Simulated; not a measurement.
Results of a calculation; reference values are marked as such.
The krypton ion Kr+, configuration [Ar] 3d10 4s2 4p5 (the NIST ground configuration). Level of theory: scalar-relativistic Kohn-Sham, PBE, spin-unpolarised, spherical densities, finite nucleus; Fermi nuclear charge, rms radius 4.1884 fm (a radial shooting solver on a logarithmic mesh with Libxc functionals).

Normalised radial functions P(r) = r R(r), r in bohr:

```
   r/bohr * 3p, o 3d, + 4p (the largest magnitude, 1.47, reaches the edge; | marks zero, & curves that meet)
 0.004033                             &
 0.005252                             &
 0.006893                             &
 0.008976                             &*
  0.01169                             &*
  0.01522                             o+*
  0.01998                             o+ *
  0.02601                             o+  *
  0.03387                             o +   *
  0.04446                             |o +     *
  0.05789                             | o+       *
  0.07538                             |  o+         *
  0.09815                             |   +o         *
   0.1288                             |   +   o    *
   0.1678                             | +   *     o
   0.2184                         * + |                o
   0.2844              *         +    |                     o
   0.3734    *                 +      |                       o
   0.4862  *                    +     |                       o
    0.633       *                    +|                   o
   0.8243               *             |    +        o
    1.082                      *      |       o   +
    1.409                           * |   o          +
    1.835                             *o            +
    2.408                             &         +
    3.135                             &     +
    4.083                             & +
    5.316                             &+
```

3p: eigenvalue -207.10 eV, 1 radial node at r = 0.200 bohr, <r> = 0.540 bohr, 90 % of the charge inside 0.824 bohr. 3d: eigenvalue -93.300 eV, 0 radial nodes, <r> = 0.555 bohr, 90 % of the charge inside 0.909 bohr. 4p: eigenvalue -19.549 eV, 2 radial nodes at r = 0.194, 0.670 bohr, <r> = 1.83 bohr, 90 % of the charge inside 2.77 bohr.

The run behind this took 0.14 s (wall time) on one thread (processor not recorded).
